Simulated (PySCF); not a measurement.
Run record: geometry optimisation, `[PH3+][B@H-](Br)CCl`.

Computed with PBE0-D3(BJ)/def2-SVP geometry optimisation, gas phase (PySCF 2.14.0). Start geometry: GFN2-xTB. The command runs a driver script over a list of jobs; the input below is this job's line of settings and its coordinates in Å.

Command:
```bash
OMP_NUM_THREADS=1 python probes_run.py task.json out
```

Input:
```
{"job": {"xc": "PBE0", "basis": "def2-SVP", "d3": "d3bj", "grid": 1, "shake": 0.01, "kind": "geom"}, "charge": 0, "multiplicity": 1}
P      1.376180    -0.010560     0.234160
B     -0.301760     0.519580    -0.661420
Br    -0.443300     2.367830     0.089300
C     -1.406600    -0.480350    -0.076820
Cl    -0.611960    -1.957270     0.537570
H      2.349930     0.967640     0.059670
H      2.126090    -1.129420     0.048370
H      1.293040     0.053500     1.597010
H     -0.173360     0.556190    -1.817670
H     -2.160670    -0.829460    -0.806570
H     -2.009490    -0.083510     0.780750
```

Output:
```
step   0  E = -3441.03208669  max force = 0.027300
step   1  E = -3441.04151541  max force = 0.005195
step   2  E = -3441.04208972  max force = 0.001872
step   3  E = -3441.04259192  max force = 0.002622
step   4  E = -3441.04354209  max force = 0.005168
step   5  E = -3441.04398607  max force = 0.003926
step   6  E = -3441.04425987  max force = 0.001452
step   7  E = -3441.04438939  max force = 0.002326
step   8  E = -3441.04446068  max force = 0.001924
step   9  E = -3441.04447748  max force = 0.000688
step  10  E = -3441.04447990  max force = 0.000201
optimisation converged
```

Energies in Eh; «max force» is the largest Cartesian gradient component in Eh/bohr.

Question: Give the first gradient maximum in eV/Å.

Answer: With 1 Eh/bohr = 51.422 eV/Å, 1.404 eV/Å.

Question: How much energy does the optimisation release, in kcal/mol?

Answer: E(step 0) − E(last step) = 0.012393 Eh, which is 7.8 kcal/mol.

In short: final energy -3441.04448 Eh after 10 steps; dipole 4.01 D.

The run took 85 s of wall time on one thread of an Arm Neoverse V2, shared host, and the process peaked at 0.54 GiB of memory.
Labels such as C1 count atoms from 1, the log's own numbers from 0.
